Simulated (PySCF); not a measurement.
C₅H₃ClOP₂.
Bonds: O1–C2 (double), C2–C3, C3–C4 (aromatic), C4–C5 (aromatic), C5–Cl6, C5–P7 (aromatic), P7–C8 (aromatic), C8–P9 (aromatic), C3–P9 (aromatic). Hydrogens: H10 on C2; H11 on C4; H12 on C8.

The same species was optimised twice, with GFN2-xTB and with PBE0-D3(BJ)/def2-SVP (PySCF), and the same property calculations (PySCF, gas phase) were run on both structures.

| coordinate | GFN2-xTB | PBE0-D3(BJ)/def2-SVP | change |
| --- | --- | --- | --- |
| C2–C3 (Å) | 1.466 | 1.490 | +0.024 |
| C4–C5 (Å) | 1.374 | 1.387 | +0.013 |
| C3–P9 (Å) | 1.751 | 1.744 | -0.007 |
| C3–C4 (Å) | 1.394 | 1.399 | +0.005 |
| C5–P7 (Å) | 1.753 | 1.756 | +0.003 |
| P7–C8 (Å) | 1.728 | 1.725 | -0.003 |
| C5–Cl6 (Å) | 1.739 | 1.737 | -0.002 |
| O1=C2 (Å) | 1.204 | 1.205 | +0.001 |
| C8–P9 (Å) | 1.729 | 1.729 | 0.000 |
| O1–C2–C3 (°) | 125.6 | 124.2 | -1.4 |
| C2–C3–C4 (°) | 117.5 | 116.3 | -1.2 |
| Cl6–C5–P7 (°) | 113.5 | 114.5 | +1.0 |
| C5–P7–C8 (°) | 101.6 | 102.3 | +0.7 |
| C2–C3–P9 (°) | 115.0 | 115.6 | +0.6 |
| C3–C4–C5 (°) | 126.7 | 126.1 | -0.6 |
| C4–C3–P9 (°) | 127.5 | 128.1 | +0.6 |
| C4–C5–P7 (°) | 128.8 | 128.3 | -0.5 |
| O1–C2–C3–C4 (°) | 0 | 0 | 0 |

Rotational constants: A = 1366, B = 827.0, C = 515.1 MHz (GFN2-xTB) against A = 1350, B = 830.3, C = 514.1 MHz (PBE0-D3(BJ)/def2-SVP). Point groups within 0.08 Å: Cs and Cs.

On the GFN2-xTB structure: lowest singlet, TDDFT (eV) 3.06 [B3LYP/def2-SVPD]; lowest triplet, Tamm–Dancoff (eV) 2.47 [B3LYP/def2-SVPD]; isotropic polarisability (au) 129.8 [B3LYP/def2-SVPD]; HOMO (eV) -7.43 [B3LYP/def2-SVPD]; LUMO (eV) -3.46 [B3LYP/def2-SVPD]; dipole (D) 2.91 [B3LYP/def2-SVPD]; HOMO (eV) -7.68 [PBE0/pcSseg-1]; LUMO (eV) -3.33 [PBE0/pcSseg-1]; dipole (D) 2.66 [PBE0/pcSseg-1]; GIAO shielding of O1 (ppm) -324.9 [PBE0/pcSseg-1]; GIAO shielding of C2 (ppm) -9.1 [PBE0/pcSseg-1]; GIAO shielding of C3 (ppm) 13.0 [PBE0/pcSseg-1]; GIAO shielding of C4 (ppm) 46.9 [PBE0/pcSseg-1]; GIAO shielding of C5 (ppm) 2.5 [PBE0/pcSseg-1]; GIAO shielding of Cl6 (ppm) 625.1 [PBE0/pcSseg-1]; GIAO shielding of P7 (ppm) 29.0 [PBE0/pcSseg-1]; GIAO shielding of C8 (ppm) -9.7 [PBE0/pcSseg-1].

Task: What do these properties become on the PBE0-D3(BJ)/def2-SVP structure?

Result: 
```json
{"property": "lowest singlet, TDDFT (eV)", "level": "B3LYP/def2-SVPD", "on GFN2-xTB": "3.06", "on PBE0-D3(BJ)/def2-SVP": "3.14", "change": "+0.08"}
{"property": "lowest triplet, Tamm–Dancoff (eV)", "level": "B3LYP/def2-SVPD", "on GFN2-xTB": "2.47", "on PBE0-D3(BJ)/def2-SVP": "2.50", "change": "+0.03"}
{"property": "isotropic polarisability (au)", "level": "B3LYP/def2-SVPD", "on GFN2-xTB": "129.8", "on PBE0-D3(BJ)/def2-SVP": "130.1", "change": "+0.3"}
{"property": "HOMO (eV)", "level": "B3LYP/def2-SVPD", "on GFN2-xTB": "-7.43", "on PBE0-D3(BJ)/def2-SVP": "-7.41", "change": "+0.02"}
{"property": "LUMO (eV)", "level": "B3LYP/def2-SVPD", "on GFN2-xTB": "-3.46", "on PBE0-D3(BJ)/def2-SVP": "-3.40", "change": "+0.06"}
{"property": "dipole (D)", "level": "B3LYP/def2-SVPD", "on GFN2-xTB": "2.91", "on PBE0-D3(BJ)/def2-SVP": "2.78", "change": "-0.13"}
{"property": "energy, GFN2-xTB geometry as zero (kcal/mol)", "level": "B3LYP/def2-SVPD", "on GFN2-xTB": "0.0", "on PBE0-D3(BJ)/def2-SVP": "-0.6", "change": "-0.6"}
{"property": "HOMO (eV)", "level": "PBE0/pcSseg-1", "on GFN2-xTB": "-7.68", "on PBE0-D3(BJ)/def2-SVP": "-7.65", "change": "+0.03"}
{"property": "LUMO (eV)", "level": "PBE0/pcSseg-1", "on GFN2-xTB": "-3.33", "on PBE0-D3(BJ)/def2-SVP": "-3.27", "change": "+0.06"}
{"property": "dipole (D)", "level": "PBE0/pcSseg-1", "on GFN2-xTB": "2.66", "on PBE0-D3(BJ)/def2-SVP": "2.54", "change": "-0.12"}
{"property": "energy, GFN2-xTB geometry as zero (kcal/mol)", "level": "PBE0/pcSseg-1", "on GFN2-xTB": "0.0", "on PBE0-D3(BJ)/def2-SVP": "-0.3", "change": "-0.3"}
{"property": "GIAO shielding of O1 (ppm)", "level": "PBE0/pcSseg-1", "on GFN2-xTB": "-324.9", "on PBE0-D3(BJ)/def2-SVP": "-323.8", "change": "+1.1"}
{"property": "GIAO shielding of C2 (ppm)", "level": "PBE0/pcSseg-1", "on GFN2-xTB": "-9.1", "on PBE0-D3(BJ)/def2-SVP": "-9.5", "change": "-0.4"}
{"property": "GIAO shielding of C3 (ppm)", "level": "PBE0/pcSseg-1", "on GFN2-xTB": "13.0", "on PBE0-D3(BJ)/def2-SVP": "12.2", "change": "-0.8"}
{"property": "GIAO shielding of C4 (ppm)", "level": "PBE0/pcSseg-1", "on GFN2-xTB": "46.9", "on PBE0-D3(BJ)/def2-SVP": "43.6", "change": "-3.3"}
{"property": "GIAO shielding of C5 (ppm)", "level": "PBE0/pcSseg-1", "on GFN2-xTB": "2.5", "on PBE0-D3(BJ)/def2-SVP": "0.6", "change": "-1.9"}
{"property": "GIAO shielding of Cl6 (ppm)", "level": "PBE0/pcSseg-1", "on GFN2-xTB": "625.1", "on PBE0-D3(BJ)/def2-SVP": "625.4", "change": "+0.3"}
{"property": "GIAO shielding of P7 (ppm)", "level": "PBE0/pcSseg-1", "on GFN2-xTB": "29.0", "on PBE0-D3(BJ)/def2-SVP": "26.1", "change": "-2.9"}
{"property": "GIAO shielding of C8 (ppm)", "level": "PBE0/pcSseg-1", "on GFN2-xTB": "-9.7", "on PBE0-D3(BJ)/def2-SVP": "-9.0", "change": "+0.7"}
```

The heavy atoms differ by 0.014 Å rms after alignment. Among bonds between heavy atoms C2–C3 changes most (+0.024 Å). Changes are differences of the printed values. Neither structure is proved a minimum here.

Conformer computed: `[O:1]=[CH:2][c:3]1[cH:4][c:5]([Cl:6])[p:7][cH:8][p:9]1`: O1–C2–C3–C4 0°.

Wall times with 12 atoms in the input: PBE0/pcSseg-1 NMR shielding (2 runs), 38 to 55 s each; PBE0-D3(BJ)/def2-SVP geometry optimisation, 3.6 min; TDDFT B3LYP/def2-SVPD (2 runs), 36 s to 9.1 min each. They ran on one thread of various Arm Neoverse and Intel Xeon processors. The times give a sense of scale, and aren't a controlled comparison. The hosts were shared with other jobs, which can slow a run.
